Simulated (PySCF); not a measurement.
Isomers of C4H9NO2, one conformer each; single-point electronic energies without zero-point terms and without any empirical dispersion term.

Level: wB97X-D/pcSseg-2 in PySCF, non-relativistic, each on one gas-phase PBE0-D3(BJ)/def2-TZVP geometry that isn't relaxed in the solvent. The solvent is an IEF-PCM continuum (Bondi radii, 1.10 Å for H, scaled by 1.2). The model holds no explicit solvent molecules, cavitation or dispersion.

| isomer | relative energy, gas (kcal/mol) | dipole (D) |
| --- | --- | --- |
| `CC(C)(C)[N+](=O)[O-]` | 0.0 | 3.92 |
| `[O-][N+](=O)CCCC` | 3.7 | 3.81 |

Task: How do the relative energies look in chloroform (ε = 4.711)?

Result: 
```tsv
isomer	relative energy, solvent (kcal/mol)	E(solvent) − E(gas) (kcal/mol)	dipole in solvent (D)
`CC(C)(C)[N+](=O)[O-]`	0.0	-4.4	4.68
`[O-][N+](=O)CCCC`	3.5	-4.6	4.49
```

The order is unchanged. Conformers: `[CH3:1][CH2:2][CH2:3][CH2:4][N+:5](=[O:6])[O-:7]` with C1–C2–C3–C4 60°, C2–C3–C4–N5 60°, C3–C4–N5–O6 -119°. `[O-][N+](=O)CCCC` gains most from the continuum, while `CC(C)(C)[N+](=O)[O-]` has the largest gas-phase dipole. The gains span 0.2 kcal/mol, the gas-phase energies 3.7 kcal/mol.

Timing: 4 timed runs behind this (wB97X-D/pcSseg-2 NMR shielding; inputs of 16 atoms) took 91 to 95 s of wall time each, on one thread of Arm Neoverse V1. The hosts were shared, so the times are rough.
